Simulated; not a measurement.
The radon ion Rn3+, 83 electrons, occupied as [Hg] 6p3.

Calculated with a radial shooting solver on a logarithmic mesh with Libxc functionals: scalar-relativistic Kohn-Sham, SCAN, spin-polarised, spherical densities, finite nucleus; open shells are filled with parallel spins first (spin-orbit coupling, left out, can overturn this in heavy ions); meta-GGA in the generalised Kohn-Sham scheme; Fermi nuclear charge, rms radius 5.6915 fm.

Energy parts (eV):
total: -640795.68
kinetic: 734330.75
electron-nucleus: -1604669.84
Hartree: 240976.71
exchange-correlation: -11433.30

Orbitals (lengths in bohr, moments of r in powers of bohr; <r^-3> diverges for s and p1/2; r(max) is where P^2 peaks; r(90%) holds 90 % of the orbital's charge):
orbital,occ.,eigenvalue (eV),<r^-3>,<r>,r(max),r(90%)
1s up,1,-98696.51,-,0.01504,0.009125,0.0277
1s down,1,-98696.43,-,0.01504,0.009125,0.0277
2s up,1,-18031.43,-,0.06323,0.05338,0.0985
2s down,1,-18031.38,-,0.06323,0.05338,0.0985
2p up,3,-15295.34,35870,0.05799,0.04490,0.0947
2p down,3,-15295.27,35870,0.05799,0.04490,0.0947
3s up,1,-4460.622,-,0.1630,0.1506,0.239
3s down,1,-4460.562,-,0.1630,0.1506,0.239
3p up,3,-3683.119,8482,0.1659,0.1517,0.248
3p down,3,-3683.048,8481,0.1659,0.1517,0.248
3d up,5,-2935.182,993.8,0.1507,0.1240,0.233
3d down,5,-2935.102,993.8,0.1507,0.1240,0.233
4s up,1,-1094.834,-,0.3564,0.3375,0.510
4s down,1,-1094.753,-,0.3565,0.3375,0.510
4p up,3,-839.1748,2142,0.3812,0.3574,0.551
4p down,3,-839.1046,2142,0.3812,0.3574,0.551
4d up,5,-556.8187,225.6,0.3986,0.3620,0.591
4d down,5,-556.7153,225.6,0.3986,0.3621,0.591
4f up,7,-250.2933,47.95,0.4072,0.3212,0.639
4f down,7,-250.1407,47.97,0.4071,0.3212,0.638
5s up,1,-236.1513,-,0.7698,0.7201,1.09
5s down,1,-236.1208,-,0.7710,0.7202,1.09
5p up,3,-161.6218,443.1,0.8699,0.8005,1.25
5p down,3,-161.7101,441.5,0.8701,0.8019,1.24
5d up,5,-78.2996,34.69,1.073,0.9302,1.59
5d down,5,-77.9538,35.18,1.064,0.9306,1.57
6s up,1,-52.8045,-,1.797,1.632,2.56
6s down,1,-49.7596,-,1.763,1.609,2.50
6p up,3,-36.2737,65.59,2.144,1.933,3.05

The highest occupied level is 6p up at -36.274 eV. For comparison, the ionisation energy in NIST's Atomic Spectra Database is 37 eV (theoretical). In exact Kohn-Sham theory the highest level is minus the ionisation energy, but local and semilocal functionals leave it too shallow, through self-interaction and a potential that decays too fast; potentials with the right tail come closer. Spin moment in Bohr magnetons: 3. The spin density at the nucleus is -23.99 e/bohr^3 (1s -1.18, 2s 0.48, 3s 2.48, 4s 3.87, 5s 14.96, 6s -44.60). The density falls to 0.001 e/bohr^3 at r = 3.75 bohr. Summed over all electrons, <r^2> = 48.33 bohr^2, which gives a Langevin (diamagnetic) susceptibility term of -38.3 x 10^-6 cm^3/mol.

Empty levels of this run are not shown, since the potential may be unsettled where no density lies.

The run behind this needed 0.38 s of wall time on one thread (processor not recorded).
